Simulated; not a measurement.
Ligand exchange: BrF + NaOH → HOF + NaBr

Species: BrF (bromine fluoride), singlet; NaOH `[OH][Na]`, singlet; HOF (hypofluorous acid) `OF`, singlet; NaBr, singlet. The partners trade Br for OH: F–Br and Na–OH bonds give way to F–OH and Na–Br.

Shapes, held fixed at every level: PBE0-D4/def2-TZVP. Programs: an electronic-structure code. The zero-point and thermal change to 298 K, harmonic and unscaled (PBE0-D4/def2-TZVP), is +4.0 kJ/mol.

| level | kind | ΔH(298 K) (kJ/mol) | less CCSD(T)/def2-TZVPP | core time (sum over the molecules) |
| --- | --- | --- | --- | --- |
| SPW92/def2-TZVPP | LDA | +8.3 | +7.0 | 3.1 s |
| r2SCAN-D4/def2-TZVPP | meta-GGA | -4.8 | -6.1 | 8.9 s |
| wB97M-V/def2-TZVPP | range-separated hybrid | +2.8 | +1.5 | 18 s |
| wB97X-V/def2-TZVPP | range-separated hybrid | -0.6 | -1.9 | 13 s |
| B2PLYP/def2-TZVPP | double hybrid | +9.9 | +8.6 | 9.8 s |
| MP2/def2-SVP | perturbation theory | -23.2 | -24.5 | – |
| CCSD/def2-TZVPP | coupled cluster or CI | +1.3 | 0.0 | – |
| CCSD(T)/def2-TZVPP | coupled cluster or CI | +1.3 | 0.0 | 14 s |

The highest level, CCSD(T)/def2-TZVPP, gives ΔH(298 K) = +1.3 kJ/mol; the levels span -23.2 to +9.9. That is about zero within the method's error. They disagree on the sign: 5 of 8 are positive. The column of differences is taken from that level and isn't an error. No measured value is set beside it here. Relativity is left out for Br. Outer-core shells of Br, Na are correlated in most correlated rows, in sets that cover them unevenly. Core time is wall time times threads, on shared x86 and Arm servers, and rough.

Run times: 32 timed runs behind this (inputs of 2 to 3 atoms) needed 0.25 to 9 s of wall time each (median 1.1 s), on 2 threads of AMD EPYC 7R13. Of these: CCSD(T)/def2-SVP single point (4 runs), 0.25 to 0.66 s each; CCSD(T)/def2-TZVPP single point (4 runs), 1 to 2.3 s each; wB97X-V/def2-TZVPP single point (4 runs), 0.81 to 2.1 s each; PBE0-D4/def2-TZVP vibrational analysis (4 runs), 3.3 to 9 s each. This isn't a like-for-like benchmark. The hosts were shared, and the program was a development build.
